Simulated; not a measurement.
The gradient vanishes at this geometry of C2H4OSi (point group Cs).

```xyz
8

O      2.2613     0.5891     0.2869
C     -0.8978     0.9097    -0.1007
C     -0.7868    -0.7254    -0.1058
Si     0.6566     0.3764     0.0857
H      2.7979    -0.2114     0.3440
H     -1.7736     1.5277    -0.2020
H     -1.2396    -1.2434     0.7410
H     -1.0179    -1.2226    -1.0491
```
Charge 0, spin multiplicity 1.

Problem. Is this stationary point a minimum or a saddle point for frozen-core MP2/def2-TZVP, restricted? Give the evidence from the Hessian.

Solution. Minimum. Vibrational wavenumbers (cm⁻¹): 76, 144, 239, 545, 554, 774, 813, 833, 862, 984, 1012, 1090 (the lowest ones). Another start of this set ends 187.5 kJ/mol lower at this level (a four-membered C=C–O–Si ring with one H on each carbon and two on silicon; Cs).
